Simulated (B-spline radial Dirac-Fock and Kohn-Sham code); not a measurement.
## How core holes in Ra⁺ decay

System: Ra⁺ in the configuration 1s2 2s2 2p6 3s2 3p6 3d10 4s2 4p6 4d10 4f14 5s2 5p6 5d10 6s2 6p6 7s1.

Input file task.json (cfg lists n, l and occupation; rrms is the nuclear radius in fm):

```json
{"items": [{
  "Z": 88,
  "q": 1,
  "cfg": [[1, 0, 2], [2, 0, 2], [2, 1, 6], [3, 0, 2], [3, 1, 6], [3, 2, 10], [4, 0, 2], [4, 1, 6], [4, 2, 10], [4, 3, 14], [5, 0, 2], [5, 1, 6], [5, 2, 10], [6, 0, 2], [6, 1, 6], [7, 0, 1]],
  "A": 226,
  "rrms": 5.7211,
  "do": ["binding", "quiet", "decay"],
  "holes": ["K", "L1", "L2", "L3", "M1", "M2", "M3", "M4", "M5", "N1", "N2", "N3", "N4", "N5", "N6", "N7"]
}]}
```

Command: `python xray_run.py task.json out`

The computed values come from a radial finite-basis atomic code: one-electron (LDA, Dirac) transition rates at Dirac-Fock energies.

Partial widths are in eV. Coster-Kronig decay leaves a hole in the same principal shell; its rates are the weakest part of the model, often 1.5 to 2.5 times too large and more for N holes. Holes without an open Auger channel, or with an unreliable SCF state, are not listed.

| hole | radiative | Auger | Coster-Kronig | total | fluorescence yield | lifetime (fs) |
| --- | --- | --- | --- | --- | --- | --- |
| 1s | 75.9 | 1.92 | 0 | 77.8 | 0.975 | 0.00846 |
| 2s | 1.96 | 2.18 | 11.3 | 15.4 | 0.127 | 0.0428 |
| 2p1/2 | 3.38 | 3.07 | 0.826 | 7.27 | 0.465 | 0.0905 |
| 2p3/2 | 2.90 | 4.36 | 0 | 7.26 | 0.399 | 0.0907 |
| 3s | 0.0871 | 1.51 | 17.7 | 19.3 | 0.00452 | 0.0342 |
| 3p1/2 | 0.0957 | 1.62 | 12.4 | 14.1 | ? | ? |
| 3p3/2 | 0.105 | 2.18 | 8.75 | 11.0 | 0.00953 | 0.0596 |
| 3d3/2 | 0.132 | 2.96 | 0.199 | 3.29 | 0.0402 | 0.200 |
| 3d5/2 | 0.123 | 3.15 | 0 | 3.27 | 0.0377 | 0.201 |
| 4s | 0.00447 | 0.354 | 13.7 | 14.0 | 0.000318 | 0.0469 |
| 4p1/2 | 0.00588 | 0.382 | 13.0 | 13.4 | 0.000440 | 0.0492 |
| 4p3/2 | 0.00412 | 0.426 | 8.70 | 9.13 | 0.000451 | 0.0721 |
| 4d3/2 | 0.00314 | 0.534 | 5.62 | 6.16 | 0.000509 | 0.107 |
| 4d5/2 | 0.00249 | 0.610 | 5.70 | 6.31 | 0.000395 | 0.104 |
| 4f5/2 | 6.93e-05 | 0.113 | 0 | 0.113 | 0.000611 | 5.80 |
| 4f7/2 | 6.35e-05 | 0.115 | 0 | 0.115 | 0.000552 | 5.73 |

Q: What are the fluorescence yield and the lifetime of the 3p1/2 hole?

A: The yield is the radiative width over the total, 0.00677, and the lifetime is ħ/Γ = 0.0466 fs.
